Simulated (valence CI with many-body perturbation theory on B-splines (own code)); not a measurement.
## Es⁹⁴⁺: magnetic and hyperfine properties of the levels

Calculated by valence CI with perturbative core correlation (CI+MBPT): three valence electrons over a frozen Dirac-Fock core [He], a basis of 11 s, 11 p, 9 d, 7 f, 5 g, 2 h, 1 i functions for each j, with the one-electron correlation potential Σ1 (screened to all orders), the two-electron term Σ2, the three-electron term Σ3, Breit, model QED; selected single and double excitations, second order for the rest (own B-spline code, finite nucleus).

The last digits are not significant, and no measured levels were compared; by estimate large intervals hold to a few tenths of a per cent, small ones and those within an open d or f shell to about a per cent.

A/g_I is the dipole constant over the nuclear g factor μ/I (μ in nuclear magnetons, uniformly magnetised nucleus), B/Q the quadrupole constant per barn. Both hold the static response of the core; the bare values leave it out. Large factors of s and p1/2 electrons are usually good to 5 to 10 %; those of open d and f shells near neutrality can be off by tens of per cent, and small factors of p3/2, d and f electrons come from cancelling terms and can be off by a factor of two or in sign, in half-filled shells by more. B is blank for J = 1/2, where it vanishes, and for nearly pure S terms. Energies count from the lowest level.

Levels are named by their leading jj configuration (3d3/2^4 stands for four electrons in 3d with j = 3/2), which in mixed levels can hold well under half, so a name can repeat and another be missing. Letters in brackets count levels of one name in rising energy.

| Level | E (Ry) | g | A/g_I (MHz) | A/g_I bare | B/Q (MHz/b) | B/Q bare |
| --- | --- | --- | --- | --- | --- | --- |
| (2s^2 2p1/2) J=1/2 | 0.0 | 0.564 | 3.99e+07 | 3.99e+07 |  |  |
| (2s 2p1/2^2) J=1/2 | 34.1 | 1.929 | 1.10e+08 | 1.09e+08 |  |  |
| (2s^2 2p3/2) J=3/2 | 433.7 | 1.266 | 2240000 | 2290000 | 4750000 | 4760000 |
| (2s 2p1/2 2p3/2) J=3/2 [a] | 457.6 | 1.578 | 2.39e+07 | 2.37e+07 | 3700000 | 3710000 |
| (2s 2p1/2 2p3/2) J=5/2 | 460.7 | 1.258 | 3.14e+07 | 3.12e+07 | 4440000 | 4450000 |
| (2s 2p1/2 2p3/2) J=3/2 [b] | 469.5 | 0.945 | -55900 | 101000 | 2190000 | 2200000 |
| (2s 2p1/2 2p3/2) J=1/2 | 469.7 | 1.275 | -4.64e+07 | -4.59e+07 |  |  |
| (2p1/2^2 2p3/2) J=3/2 | 504.1 | 1.271 | 2120000 | 2220000 | 4650000 | 4660000 |
| (2s 2p3/2^2) J=5/2 | 892.9 | 1.389 | 2.39e+07 | 2.38e+07 | 287000 | 288000 |
| (2s 2p3/2^2) J=1/2 | 905.2 | 1.890 | 1.11e+08 | 1.10e+08 |  |  |
| (2s 2p3/2^2) J=3/2 | 905.3 | 1.139 | -1.95e+07 | -1.92e+07 | -233000 | -234000 |
| (2p1/2 2p3/2^2) J=3/2 | 931.8 | 1.407 | -5480000 | -5330000 | 116000 | 116000 |
| (2p1/2 2p3/2^2) J=5/2 | 933.2 | 1.126 | 9750000 | 9800000 | -9510 | -9520 |
| (2p1/2 2p3/2^2) J=1/2 | 940.1 | 0.564 | 4.02e+07 | 4.00e+07 |  |  |
| (2p3/2^3) J=3/2 | 1370.9 | 1.262 | 2160000 | 2250000 | -4790000 | -4800000 |
| (2s^2 3s) J=1/2 | 1606.1 | 1.960 | 3.27e+07 | 3.24e+07 |  |  |
| (2s^2 3p1/2) J=1/2 | 1616.6 | 0.631 | 1.24e+07 | 1.23e+07 |  |  |
| (2s 2p1/2 3s) J=1/2 [a] | 1628.7 | 2.342 | 6.57e+07 | 6.50e+07 |  |  |
| (2s 2p1/2 3s) J=3/2 | 1631.1 | 1.480 | 6.12e+07 | 6.07e+07 | -188000 | -188000 |
| (2s 2p1/2 3s) J=1/2 [b] | 1635.3 | 0.609 | 5.64e+07 | 5.61e+07 |  |  |
| (2s 2p1/2 3p1/2) J=1/2 [a] | 1637.5 | 0.219 | -3890000 | -3660000 |  |  |
| (2s 2p1/2 3p1/2) J=3/2 | 1639.8 | 1.034 | 5.45e+07 | 5.41e+07 | -180000 | -180000 |
| (2s 2p1/2 3p1/2) J=1/2 [b] | 1646.2 | 1.850 | 1.13e+08 | 1.11e+08 |  |  |
| (2p1/2^2 3s) J=1/2 | 1668.2 | 1.963 | 3.21e+07 | 3.18e+07 |  |  |
| (2p1/2^2 3p1/2) J=1/2 | 1676.1 | 0.623 | 1.26e+07 | 1.25e+07 |  |  |
| (2s^2 3p3/2) J=3/2 | 1744.8 | 1.304 | 700000 | 718000 | 1560000 | 1560000 |
| (2s^2 3d3/2) J=3/2 | 1750.6 | 0.770 | 442000 | 442000 | 304000 | 305000 |
| (2s 2p1/2 3p3/2) J=3/2 [a] | 1767.3 | 1.375 | 4580000 | 4550000 | 1530000 | 1530000 |
| (2s 2p1/2 3p3/2) J=5/2 | 1769.9 | 1.278 | 3.04e+07 | 3.02e+07 | 1360000 | 1360000 |
| (2s 2p1/2 3p3/2) J=3/2 [b] | 1770.7 | 1.215 | 1.68e+07 | 1.67e+07 | 463000 | 463000 |
| (2s 2p1/2 3p3/2) J=1/2 | 1771.0 | 1.346 | -4.92e+07 | -4.88e+07 |  |  |
| (2s 2p1/2 3d3/2) J=3/2 [a] | 1772.1 | 0.581 | -8190000 | -8070000 | 291000 | 292000 |
| (2s 2p1/2 3d3/2) J=5/2 | 1774.8 | 0.961 | 3.05e+07 | 3.02e+07 | 126000 | 127000 |
| (2s 2p1/2 3d3/2) J=3/2 [b] | 1776.3 | 1.090 | 2.90e+07 | 2.87e+07 | 203000 | 204000 |
| (2s 2p1/2 3d3/2) J=1/2 | 1776.7 | 0.455 | -4.97e+07 | -4.93e+07 |  |  |
| (2s^2 3d5/2) J=5/2 | 1780.6 | 1.173 | 359000 | 357000 | 321000 | 322000 |
| (2s 2p1/2 3d5/2) J=5/2 [a] | 1802.6 | 1.281 | 6290000 | 6220000 | 306000 | 308000 |
| (2p1/2^2 3p3/2) J=3/2 | 1804.7 | 1.241 | -9890000 | -9790000 | 1060000 | 1060000 |
| (2s 2p1/2 3d5/2) J=7/2 | 1805.2 | 1.192 | 2.17e+07 | 2.16e+07 | 116000 | 117000 |
| (2s 2p1/2 3d5/2) J=5/2 [b] | 1806.3 | 1.068 | 2670000 | 2680000 | 382000 | 383000 |

Timing: the calculation behind this took 2.3 min of wall time on one thread of Arm Neoverse V2. The host was shared with other jobs.
